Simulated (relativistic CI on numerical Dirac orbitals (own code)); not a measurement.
**What each ingredient does to the levels of Rf⁵⁷⁺**

Base calculation: Dirac-Coulomb-Breit CI, KLI orbitals optimised for each configuration, a model potential for QED, unscaled Slater integrals.

Configuration list (outside the closed core [Ar] 3d10): 4s²4p⁶4d¹⁰4f, 4s²4p⁶4d⁹4f², 4s²4p⁵4d¹⁰4f², 4s²4p⁶4d¹⁰5s, 4s²4p⁴4d¹⁰4f³, 4s²4p⁶4d¹⁰5p, 4s4p⁶4d¹⁰4f², 4s²4p⁶4d⁹4f5s, 4s²4p⁶4d⁸4f²5s, 4s²4p⁶4d¹⁰5d, 4s²4p⁶4d⁹5s², 4s²4p⁶4d⁹4f5p, 4s²4p⁶4d¹⁰5f, 4p⁶4d¹⁰4f³, 4s²4p⁶4d⁹5s5p, 4s²4p⁶4d¹⁰5g. Levels of other configurations are missing.

Variants: (1) P86 correlation estimate; (2) one mean potential for all configurations. Shifts of the energy above 4s²4p⁶4d¹⁰4f ²F°5/2, in eV, for the lowest level and the first level of each name with at least 55 % of one term (blank where a level changes its place among those of its configuration and J or its character, or is not in the variant):

```tsv
Level	Base	Δ(1)	Δ(2)
4s²4p⁶4d¹⁰4f ²F°5/2	0.000	0.000	0.000
4s²4p⁶4d¹⁰4f ²F°7/2	31.070	0.000	+0.008
4s²4p⁶4d⁹4f² ⁴F3/2	344.724	+0.213	-0.286
4s²4p⁶4d⁹4f² ⁴K15/2	377.839	+0.213	-0.291
4s²4p⁶4d⁹4f² ²L17/2	384.771	+0.213	-0.288
4s²4p⁶4d⁹4f² ²D3/2	386.258	+0.213	-0.287
4s²4p⁶4d⁹4f² ²K15/2	397.898	+0.213	-0.286
4s²4p⁶4d⁹4f² ²I13/2	399.785	+0.213	-0.286
4s²4p⁶4d⁹4f² ⁴K17/2	408.866	+0.213	-0.293
4s²4p⁶4d⁹4f² ²F7/2	411.841	+0.213	-0.292
```

At this charge energies of transitions that change n are usually good to better than 1 %, and those within a shell (Δn = 0) to a few per cent.

Ionisation energy from the two ground configurations alone: base 3417.09 eV; P86 correlation estimate 3419.3 eV.

LS names give the leading component of a level, which can be under half, so a name can repeat, a term be missing and a line seem to break the LS rules.

Run times: 3 timed runs behind this needed 1.7 to 2.3 s of wall time each, on one thread (processor not recorded).
